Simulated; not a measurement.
Results of a calculation; reference values are marked as such.
Am3+, 92 electrons, occupied as [Rn] 5f6. Level of theory: Dirac Kohn-Sham, PBEsol, spin-unpolarised, spherical densities, point nucleus; open shells fill j = l - 1/2 first (a radial shooting solver on a logarithmic mesh with Libxc functionals).

Radial electron density D(r) = 4 pi r^2 rho(r):

```
   r/bohr * D(r) (the largest magnitude, 184, reaches the edge; | marks zero)
 0.001486 |            *
 0.001982 |                 *
 0.002665 |                        *
 0.003583 |                               *
 0.004779 |                                     *
 0.006425 |                                          *
 0.008639 |                                            *
  0.01161 |                                          *
  0.01549 |                                      *
  0.02083 |                                       *
    0.028 |                                               *
  0.03765 |                                                      *
  0.05021 |                                                   *
  0.06751 |                                            *
  0.09076 |                                                 *
    0.122 |                                                    *
   0.1628 |                                      *
   0.2188 |                                  *
   0.2942 |                                      *
   0.3924 |                        *
   0.5276 |             *
   0.7093 |           *
   0.9536 |      *
    1.272 |   *
     1.71 | *
    2.299 |*
    3.091 *
    4.123 *
    5.543 *
```

D(r) has 4 maxima, at r = 0.00830, 0.0401, 0.113, 0.276 bohr, and minima at 0.0172, 0.0708, 0.199 bohr, inside which lie 2.08, 10.87, 30.23 electrons.

Run time: the calculation behind this took 0.18 s of wall time on one thread (processor not recorded).
